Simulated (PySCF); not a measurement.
Rows and methods have been separated. Pair them.

Species: Cu(SMe2)Br, C2H6BrCuS (singlet state).
SMILES: `C[S](C)->[Cu][Br]`

The closed-shell ground state was solved 3 times with PySCF (density fitting, gas phase), always in the pcSseg-1 (pcSseg-2 on Cu) basis (202 functions), with these functionals: B3LYP, PBE and PBE0. Isolated species at its PBE0-D3(BJ)/def2-SVP geometry, gas phase. The calculation is non-relativistic and has no spin–orbit coupling, an omission that weighs most on bromine.

| row | total energy (Eh) | HOMO (eV) | LUMO (eV) | dipole (D) |
| --- | --- | --- | --- | --- |
| P | -4691.7384 | -6.35 | -0.40 | 8.45 |
| Q | -4691.6239 | -5.06 | -1.31 | 7.83 |
| R | -4692.6305 | -6.05 | -0.61 | 8.24 |

Task: Which functional belongs to which row?

Result: P = PBE0, Q = PBE, R = B3LYP. By rising HOMO–LUMO gap: PBE (GGA) 3.75 eV; B3LYP (global hybrid, 20 % exact exchange) 5.44 eV; PBE0 (global hybrid, 25 % exact exchange) 5.95 eV. Total energies of different functionals aren't bounds to one another; each is stationary for its own functional.

Wall times with 11 atoms in the input: B3LYP/pcSseg-1 Cu:pcSseg-2 NMR shielding, 40 s; PBE/pcSseg-1 Cu:pcSseg-2 NMR shielding, 55 s; PBE0/pcSseg-1 Cu:pcSseg-2 NMR shielding, 68 s. They ran on one thread of Intel Xeon at 2.7 GHz. Each time covers all that its run computed. The hosts were shared, so the times are rough.
